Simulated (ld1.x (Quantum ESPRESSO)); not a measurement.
**Configuration tests for francium (Fr) (TM)**

francium (Fr), norm-conserving Troullier–Martins (Kleinman–Bylander form), made with ld1.x (Quantum ESPRESSO) 7.5 (PBE, fully relativistic). Core [Xe] 4f14 5d10, reference 6s2 6p6 7s1 7p0. Waves: 6s (bound): rc 2.30 bohr; 6p (bound): rc 3.35 bohr; 6d channel at 0.35 Ry: rc 3.30 bohr. Local part: all-electron potential smoothed inside 1.75 bohr (lloc = -2). Core correction: Bessel-smoothed model core inside 2.15 bohr.

Open shells are filled in proportion to 2j + 1 (rel_dist='average').

Occupied shells without a wave of their own: 7s. They enter only through the test configuration that unscreens the potential, and ld1.x also counts them in the model core charge.

Energies are relative to the spin-unpolarised reference configuration 6s2 6p6 7s1 7p0; without spin polarisation the order of configurations can differ from experiment.

ld1.x takes every shell without a wave as core, so the model core holds the 7s electrons as well and exchange and correlation see them twice. This cancels in the reference configuration, but the file is broken for other ones, and its errors say nothing about a proper core correction.

```json
{"valence configuration": "6s2 6p6 7s0 7p0", "charge": "+1", "ΔE all-electron (eV)": "4.034", "error AE − PS (meV)": "-487"}
{"valence configuration": "6s2 6p6 7s0.5 7p0", "charge": "+0.5", "ΔE all-electron (eV)": "1.534", "error AE − PS (meV)": "-176"}
{"valence configuration": "6s2 6p6 7s0 7p1", "charge": "0", "ΔE all-electron (eV)": "1.587", "error AE − PS (meV)": "-305"}
{"valence configuration": "6s1 6p6 7s1 7p0", "charge": "+1", "ΔE all-electron (eV)": "33.109", "error AE − PS (meV)": "+245"}
{"valence configuration": "6s2 6p5 7s1 7p0", "charge": "+1", "ΔE all-electron (eV)": "16.603", "error AE − PS (meV)": "+83"}
```

Run time: the calculation behind this took 1.8 s of wall time on one thread (processor not recorded).
